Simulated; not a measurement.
Ideal-gas functions of `[NH2][Mg][Br]` at 600 K and 1 bar, from a frequency run at PBE0-D4/def2-TZVP.

Molar mass 120.23 g/mol, point group C2v (symmetry number 2), electronic degeneracy 1, moments of inertia 1.331, 296.3, 297.632 u Å². Harmonic wavenumbers (cm⁻¹, unscaled): 112, 122, 285, 313, 541, 749, 1557, 3589, 3670.

Use S(trans) = R[1.5 ln M + 2.5 ln T − 1.1517]; rotational temperatures θ = 24.2544 K / I; S(rot) = R[ln(√π/σ · √(T³/θAθBθC)) + 1.5]; for each mode x = 1.438777 ν̃/T, S = R[x/(eˣ − 1) − ln(1 − e⁻ˣ)] and H = RT x/(eˣ − 1); 1 cm⁻¹ = 0.0119627 kJ/mol; R = 8.31446 J/(mol·K).

Task: By hand: the entropy, in J/(mol·K).

Result: Translation 183.1. Rotation: θ = 18.2227, 0.0819, 0.0815 K, giving 100.0. Vibration, mode by mode: 19.27, 18.56, 11.64, 10.89, 6.71, 4.48, 0.96, 0.01, 0.01, in all 72.5. Electronic 0.0. Sum 355.6 J/(mol·K).

Task: By hand: H − E and G − E in kJ/mol, counted from the electronic energy.

Result: Zero-point energy ½ × 10938 × 0.0119627 = 65.4; thermal vibration 20.2; translation, rotation and pV give 4 RT = 20.0. H − E = 105.6 kJ/mol, and G − E = 105.6 − 600 × 355.6/1000 = -107.8 kJ/mol.

Vibration gives 20 % of the entropy, 37.8 J/(mol·K) of it from the modes under 150 cm⁻¹: soft modes count most, and the harmonic formula is weakest for them. The sum counts one conformer and one mirror image; others add a mixing term.

Wall-clock times of runs on this molecule (5 atoms): PBE0-D4/def2-TZVP relaxation, 9.5 s; PBE0-D4/def2-TZVP vibrational analysis, 41 s. They ran on 2 threads (processor not recorded). The program was a development build.
